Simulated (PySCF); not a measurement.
**Lu(OCH3)3(NH3) at several levels of theory**

Computed with PySCF 2.14.0 (density fitting, no spin-orbit coupling) at the geometry relaxed with PBE0:

```xyz
20
Lu(OCH3)3(NH3) (singlet)
Lu    0.0713   -0.0713    0.0767
O     1.0715    1.3414    1.0718
C     1.8456    2.1728    1.8409
H     2.4930    2.8352    1.2287
H     1.2377    2.8383    2.4891
H     2.5235    1.6128    2.5175
O    -1.3414   -1.0715    1.0718
C    -2.1728   -1.8456    1.8409
H    -2.8352   -2.4930    1.2287
H    -1.6128   -2.5235    2.5175
H    -2.8383   -1.2377    2.4891
O     1.0646   -1.0646   -1.3417
C     1.8394   -1.8394   -2.1670
H     1.6392   -1.6392   -3.2406
H     2.9253   -1.6669   -2.0155
H     1.6669   -2.9253   -2.0155
N    -1.3172    1.3172   -1.3189
H    -1.9268    1.9268   -0.7721
H    -0.7632    1.9222   -1.9266
H    -1.9222    0.7632   -1.9266
```

```csv
level,basis,state,HOMO (eV),gap (eV),charge on Lu1 (e),population of f-type functions on Lu1 (core shells left out),dipole about the centre of mass (D),largest force component (eV/Å)
PBE0,"Lu def2-SVP with ECP28, O def2-SVP, C def2-SVP, H def2-SVP, N def2-SVP",singlet,-6.32,5.96,1.11,14.07,5.05,0.01
PBE0,"Lu def2-TZVP with ECP28, O def2-TZVP, C def2-TZVP, H def2-TZVP, N def2-TZVP",singlet,-6.52,5.91,1.46,14.05,5.02,0.38
```

Charges are Mulliken's, which hang on the basis. The relaxation used the grid (50, 194), these runs (75, 302) or, all-electron (x2c bases, spin-free X2C Hamiltonian), (99, 590).

Q: A further run in the first row's basis gives HOMO (eV) -8.71, gap (eV) 10.27, charge on Lu1 (e) 1.05, population of f-type functions on Lu1 (core shells left out) 14.07, dipole about the centre of mass (D) 5.06, largest force component (eV/Å) 0.17. Which level was it?
A. TPSS
B. wB97X

A: B. The others give HOMO -4.85 eV (TPSS).

In the first row's basis the gap widens with exact exchange: 4.0 eV for TPSS (none); 6.0 eV for PBE0 (a fixed share); 10.3 eV for wB97X (rising or full at long range).

No frequency check is given that shows the relaxed geometry to be a minimum.

Run times: 4 timed runs behind this (inputs of 20 atoms) needed 44 s to 2.8 min of wall time each, on 4 threads of Intel Xeon at 2.7 GHz. The hosts were shared with other jobs, which can slow a run.
